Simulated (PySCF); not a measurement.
Molfile (atoms numbered from 1):
```
C4H9F3Si2
     RDKit          3D

 18 18  0  0  0  0  0  0  0  0999 V2000
   -3.2247    1.3401    0.3258 F   0  0  0  0  0  0  0  0  0  0  0  0
   -2.5296    0.3508   -0.2524 C   0  0  0  0  0  0  0  0  0  0  0  0
   -3.3789   -0.6727   -0.4410 F   0  0  0  0  0  0  0  0  0  0  0  0
   -2.1689    0.7855   -1.4763 F   0  0  0  0  0  0  0  0  0  0  0  0
   -0.9637   -0.1566    0.7644 Si  0  0  1  0  0  4  0  0  0  0  0  0
    0.0604   -1.3817   -0.2675 C   0  0  0  0  0  0  0  0  0  0  0  0
    1.5477   -1.0063   -0.1664 C   0  0  0  0  0  0  0  0  0  0  0  0
    1.7885    0.4872   -0.4323 C   0  0  0  0  0  0  0  0  0  0  0  0
    0.6802    1.5065    0.7358 Si  0  0  0  0  0  4  0  0  0  0  0  0
   -1.4520   -0.6814    2.0724 H   0  0  0  0  0  0  0  0  0  0  0  0
   -0.1183   -2.4289    0.0207 H   0  0  0  0  0  0  0  0  0  0  0  0
   -0.2813   -1.2753   -1.3123 H   0  0  0  0  0  0  0  0  0  0  0  0
    2.1411   -1.6193   -0.8660 H   0  0  0  0  0  0  0  0  0  0  0  0
    1.9209   -1.2607    0.8424 H   0  0  0  0  0  0  0  0  0  0  0  0
    1.5014    0.7363   -1.4692 H   0  0  0  0  0  0  0  0  0  0  0  0
    2.8527    0.7498   -0.3249 H   0  0  0  0  0  0  0  0  0  0  0  0
    0.2722    2.8322    0.1847 H   0  0  0  0  0  0  0  0  0  0  0  0
    1.3218    1.7019    2.0733 H   0  0  0  0  0  0  0  0  0  0  0  0
  1  2  1  0
  2  3  1  0
  2  4  1  0
  2  5  1  0
  5  6  1  0
  6  7  1  0
  7  8  1  0
  8  9  1  0
  9  5  1  0
  5 10  1  1
  6 11  1  0
  6 12  1  0
  7 13  1  0
  7 14  1  0
  8 15  1  0
  8 16  1  0
  9 17  1  0
  9 18  1  0
M  END
```

Geometry: PBE0-D3(BJ)/def2-SVP; GIAO absolute shieldings from PySCF, gas phase, non-relativistic, averaged over equivalent atoms.

At PBE0/pcSseg-1 (212 basis functions, 110 s wall time on 1 thread of an Intel Xeon, shared host):
```
   atoms  σ (ppm)
F1/F3/F4    245.6
      C2     47.5
      C7    157.8
      C6    172.4
      C8    172.6
     Si5    378.8
     Si9    417.5
     H10    27.03
     H17    27.26
     H18    27.54
     H13    28.92
     H11    29.79
     H16    29.89
     H14    30.31
     H12    30.57
     H15    30.67
```

Question: Estimate the result of repeating the calculation with B97-2/pcSseg-1.

Answer: 
```csv
atoms,σ at B97-2/pcSseg-1,change
F1/F3/F4,247.9,+2.3
C2,48.5,+1.0
C7,156.7,-1.1
C6,171.5,-0.9
C8,171.6,-1.0
Si5,382.8,+4.0
Si9,420.2,+2.7
H10,27.23,+0.20
H17,27.47,+0.21
H18,27.73,+0.19
H13,29.03,+0.11
H11,29.92,+0.13
H16,30.00,+0.11
H14,30.41,+0.10
H12,30.67,+0.10
H15,30.78,+0.11
```

The largest change is at Si5 (silicon bonded to 2 C, Si, H, in a 5-membered ring). Cost: 212 basis functions, 80 s wall time on 1 thread of an Intel Xeon, shared host. The order of the carbon signals is the same at both levels.
